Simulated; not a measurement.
Stretching the Al1–H2 bond in AlH5O (SMILES O.[AlH3]) (multiplicity 1 held, fragments rigid). Energies count from the point at 1.590 Å.
Geometry at that point (charge 0, multiplicity 1):
| atom | x (Å) | y (Å) | z (Å) |
|---|---|---|---|
| Al | -0.6979 | 0.3557 | -0.1088 |
| H | -0.9357 | 0.8594 | 1.3803 |
| H | -0.1970 | 1.4363 | -1.1709 |
| H | -1.5082 | -0.8913 | -0.6710 |
| O | 1.0645 | -0.6119 | 0.2251 |
| H | 1.7612 | -0.0706 | 0.6184 |
| H | 1.4368 | -1.0625 | -0.5438 |

R- and RO- levels are restricted; in cc, def2 and unpolarised 6-31G sets they are followed outwards from rest. U- levels take the lowest unrestricted solution at each point, which mixes spins at long bonds. Active spaces are followed from a long bond inwards. Levels need not reach the same state.

Correlated levels freeze the cores.

Programs: an electronic-structure code with Gaussian orbitals. Each number belongs to the level named beside it.

```csv
level,energy at R = 5.087 Å (kcal/mol)
U-PBE/cc-pV(T+d)Z,85.33
R-B3LYP/cc-pV(T+d)Z,114.65
R-wB97X-V/cc-pV(T+d)Z,138.13
U-wB97X-V/cc-pV(T+d)Z,92.62
R-MP2/cc-pV(T+d)Z,…
U-SCS-MP2/cc-pV(T+d)Z,91.05
R-CCSD(T)/cc-pV(T+d)Z,76.10
"SC-NEVPT2 on CASSCF(2,2)/cc-pV(T+d)Z",86.62
"FIC-NEVPT4(SD) on CASSCF(2,2)/cc-pV(T+d)Z",90.08
```

At this length restricted coupled cluster has broken down (T1 = 0.14): the R-CCSD(T) value, which falls below both multireference values, is a failure of the method and not the bond's true energy.

Task: Fill in the missing entries.

Result: 
- R-MP2/cc-pV(T+d)Z, energy at R = 5.087 Å (kcal/mol): 124.91

Doubts at one or more of the structures used: a spin-contaminated determinant (U-PBE/cc-pV(T+d)Z, U-wB97X-V/cc-pV(T+d)Z, U-SCS-MP2/cc-pV(T+d)Z); a restricted determinant that unrestricted orbitals would lower (R-B3LYP/cc-pV(T+d)Z, R-wB97X-V/cc-pV(T+d)Z, R-MP2/cc-pV(T+d)Z, R-CCSD(T)/cc-pV(T+d)Z); other coupled-cluster roots lie near (R-CCSD(T)/cc-pV(T+d)Z); T1 above 0.05 (R-CCSD(T)/cc-pV(T+d)Z).
